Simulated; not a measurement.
Consider the ligand exchange at a Ge–C bond: `[SiH3]N[CH2][GeH3]` + `NC=O` → `O=C[NH][GeH3]` + `CN[SiH3]`.

Calculated with an electronic-structure code (gas phase, PBE0-D4/def2-TZVP geometries, no zero-point term in ΔE). CBS: MP2 limit from def2 TZ/QZ plus the TZ coupled-cluster correction, frozen cores. This one scheme is used for every species. Functionals use def2-TZVPP. HSE06 is defined as in plane-wave codes. For Ge outer-core shells are correlated without core-valence functions, which leaves a few kJ/mol of doubt a bond. Scalar relativity is left out up to krypton. One conformer a species, not always the lowest.

```
             level  ΔE (kcal/mol)
            B97M-V           -9.6
          PBE-QIDH           -9.0
            revPBE           -7.2
            r2SCAN           -8.6
           r2SCAN0           -8.8
             HSE06           -7.8
       HF/def2-SVP          -11.9
CCSD(T)/def2-TZVPP           -9.5
```

(1) What does CCSD(T)/CBS give? (Estimate.)

Largest T1 diagnostic among the species: 0.016.

Results:

(1) The program gave: -9.0 kcal/mol. The listed levels differ from it by -0.6, 0.0, 1.8, 0.4, 0.2, 1.2, -2.9, -0.5 kcal/mol.

Leaving LDA and LC-ωPBE aside and taking each functional with its dispersion term where it has one, the values, not all of them listed here, spread over 2.6 kcal/mol, from B97M-V to PBE-D4. At CCSD(T), def2-SVP lies −1.6 kcal/mol from the extrapolated value and def2-TZVPP −0.6 kcal/mol.

CCSD(T)/CBS has its own doubt, a few kJ/mol and more with outer-core shells, so smaller differences from it don't rank the levels.

Wall times of runs on species here (6 to 13 atoms): PBE-D4/def2-TZVPP single point (4 runs), 0.35 to 4.6 s each; PBE0-D4/def2-TZVPP single point (4 runs), 0.3 to 5.5 s each; PBE0-D4/def2-TZVP relaxation (4 runs), 1.9 to 52 s each; PBE0-D4/def2-TZVP vibrational analysis (4 runs), 7 s to 2.8 min each. They ran on 2 to 4 threads of various AMD EPYC and Arm Neoverse processors (where recorded). Some hosts were shared, and the program was a development build.
